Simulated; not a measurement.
`[NH2][AlH][CH2][SiH2]Cl`, charge 0, multiplicity 1.

(1) Give a relaxed structure at PBE0-D4/def2-TZVP. (An estimate is asked.)

Answers

(1) Computed: 
Z-matrix (Å, degrees):
```
C
Al 1 1.959
Si 1 1.843 2 116.7
H 1 1.098 2 108.4 3 122.3
H 1 1.098 2 108.6 3 -122.3
N 2 1.762 1 119.5 3 38.0
H 2 1.584 1 121.9 3 -141.8
Cl 3 2.073 1 109.7 2 -62.2
H 3 1.485 1 114.0 2 179.8
H 3 1.485 1 111.7 2 56.0
H 6 1.008 2 124.3 1 -0.3
H 6 1.007 2 125.0 1 179.8
```
This is one stationary point; other conformers may exist.

Wall-clock time of a run on this molecule (12 atoms): PBE0-D4/def2-TZVP relaxation, 61 s. It ran on 4 threads of Intel Xeon Platinum 8488C. The host was shared with other jobs. The program was a development build.
